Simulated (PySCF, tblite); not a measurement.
Isomers of C6H6F2. Computed with GFN2-xTB (tblite): harmonic, unscaled wavenumbers at the GFN2-xTB geometry, gas phase. This tight-binding method is rough: wavenumbers can miss measured ones by several per cent, in bad cases by 10 to 20. One conformer each.

Electronic energies: PBE0/pcSseg-1 single points on the GFN2-xTB geometries (PySCF, gas phase).

```json
{"SMILES": "FC1=C(F)CC=CC1", "electronic energy, lowest = 0 (kcal/mol)": "0.0"}
{"SMILES": "C[C@@H]1C(F)=C/C1=C\\F", "electronic energy, lowest = 0 (kcal/mol)": "26.5"}
{"SMILES": "FC1=C(F)CCC=C1", "electronic energy, lowest = 0 (kcal/mol)": "1.5"}
```

Q: How do GFN2-xTB zero-point energies change the relative energies?

A: 
| SMILES | ZPE (kcal/mol) | of it from modes above 1550 cm⁻¹ | electronic (kcal/mol) | with ZPE, lowest = 0 (kcal/mol) | lowest mode (cm⁻¹) | rings |
| --- | --- | --- | --- | --- | --- | --- |
| FC1=C(F)CC=CC1 | 64.7 | 30.6 | 0.0 | 0.0 | 56 | 1 |
| FC1=C(F)CCC=C1 | 65.1 | 30.6 | 1.5 | 1.9 | 133 | 1 |
| C[C@@H]1C(F)=C/C1=C\F | 64.1 | 31.2 | 26.5 | 25.8 | 106 | 1 |

The zero-point energies span 1.0 kcal/mol, from `C[C@@H]1C(F)=C/C1=C\F` to `FC1=C(F)CCC=C1`. The order is unchanged.

Q: And how do the electronic energies of GFN2-xTB itself compare?

A: `FC1=C(F)CC=CC1` 0.6; `FC1=C(F)CCC=C1` 0.0; `C[C@@H]1C(F)=C/C1=C\F` 24.4 kcal/mol, lowest = 0. Against the energies above, taken from the same isomer `FC1=C(F)CC=CC1`, the largest difference is 2.7 kcal/mol.

Q: What do entropy and thermal enthalpy add at 298.15 K and 1 bar (rigid rotor, harmonic oscillator, one conformer each)?

A: 
| SMILES | point group | symmetry number | S (cal/(mol K)) | H − H(0) (kcal/mol) | ZPE + H − H(0) − TS (kcal/mol) |
| --- | --- | --- | --- | --- | --- |
| FC1=C(F)CC=CC1 | C2v | 2 | 83.0 | 5.11 | 45.1 |
| FC1=C(F)CCC=C1 | C1 | 1 | 82.8 | 5.02 | 45.4 |
| C[C@@H]1C(F)=C/C1=C\F | C1 | 1 | 87.3 | 5.56 | 43.6 |

Wall times with 14 atoms in the input: PBE0/pcSseg-1 NMR shielding in PySCF (3 runs), 17 to 35 s each. They ran on one thread of Arm Neoverse N1 or Arm Neoverse V2. The hosts were shared with other jobs, which can slow a run.
